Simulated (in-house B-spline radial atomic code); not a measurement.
# Ionising Bk with different functionals

Computed with an all-electron radial atomic-structure program (B-spline basis): four-component Dirac-Coulomb Hamiltonian, Fermi nucleus of rms radius 5.81532 fm, spin-restricted, spherical fractional occupations for the functionals. The ionisation energy is the difference of two self-consistent energies, [Rn] 5f9 7s2 → [Rn] 5f9 7s1, without Breit or QED terms; ε is the level of the shell that loses the electron (mean over j).

Hybrids are left out here: with spherical fractional occupations of an open shell their exact exchange keeps a self-interaction that integer-occupation calculations don't have.

| method | rung | ΔSCF (eV) | -ε(7s) (eV) |
| --- | --- | --- | --- |
| LDA VWN5 | LDA | 6.79 | 4.14 |
| relativistic LDA | LDA | 6.76 | 4.12 |
| LDA PW92 | LDA | 6.79 | 4.14 |
| LDA exchange-only | LDA | 5.90 | 3.30 |
| PBE | GGA | ? | ? |
| PBEsol | GGA | ? | ? |
| BLYP | GGA | 6.52 | 3.86 |
| RPBE | GGA | 6.41 | 3.86 |
| PW91 | GGA | 6.58 | 3.99 |
| BP86 | GGA | 6.72 | 4.11 |
| AM05 | GGA | 6.50 | 3.91 |
| OLYP | GGA | 6.14 | 3.59 |

(1) What does PBEsol give?

(2) What does PBE give?

(3) How do they compare with the NIST value?

Results:

(1) ΔSCF 6.56 eV, and -ε(7s) = 3.98 eV.

(2) ΔSCF 6.53 eV, and -ε(7s) = 3.95 eV.

(3) NIST lists 6.198 eV (measured, ground level to ground level). Errors run from -0.30 to +0.59 eV; OLYP is closest (-0.06 eV), but part of that can be cancellation, since the calculations leave out Breit-QED terms, spin polarisation, the choice among j levels, multiplet and fine-structure energies.

Run times: 12 timed runs behind this took 3.6 to 4.2 s of wall time each (median 4 s), on one thread (processor not recorded).
